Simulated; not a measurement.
Consider the cleavage of the Si–Si bond: `[SiH3][SiH]1CS1` + `[OH][GaH][F]` → `[F][GaH][O][SiH3]` + `C1[SiH2]S1`.

Isolated molecules relaxed with PBE0-D4/def2-TZVP; ΔE leaves out vibrations. CCSD(T)/CBS adds triple-zeta CCSD(T) − MP2 to the extrapolated MP2 energy (def2 sets, frozen cores). Functionals use def2-TZVPP. For Ga outer-core shells are correlated without core-valence functions, which leaves a few kJ/mol of doubt a bond. Scalar relativity is left out up to krypton. One conformer a species, not always the lowest.

```json
{"level": "ωB97M-V", "ΔE (eV)": "-1.02"}
{"level": "BHLYP", "ΔE (eV)": "-1.15"}
```

What does CCSD(T)/CBS give? (Best estimate.)

Computed: -0.98 eV. The listed levels differ from it by -0.04, -0.17 eV.

Largest T1 diagnostic among the species: 0.015.

Leaving LDA and LC-ωPBE aside and taking each functional with its dispersion term where it has one, the values, not all of them listed here, spread over 0.42 eV, from BHLYP-D4 to revPBE-D4. From r2SCAN to r2SCAN0 (25 % exact exchange), in def2-TZVPP and without D4, ΔE moves by −0.05 eV.

CCSD(T)/CBS has its own doubt, a few kJ/mol and more with outer-core shells, so smaller differences from it don't rank the levels.

Wall times of runs on species here (5 to 10 atoms): revPBE-D4/def2-TZVPP single point (4 runs), 1.5 to 2.4 s each on 2 threads; PBE0-D4/def2-TZVP vibrational analysis (4 runs), 32 s to 1.9 min each on 2 threads, plus one NVIDIA H100 GPU for one of the runs. They ran on various AMD EPYC and Intel Xeon processors (where recorded). Some hosts and some GPUs were shared, and the program was a development build.
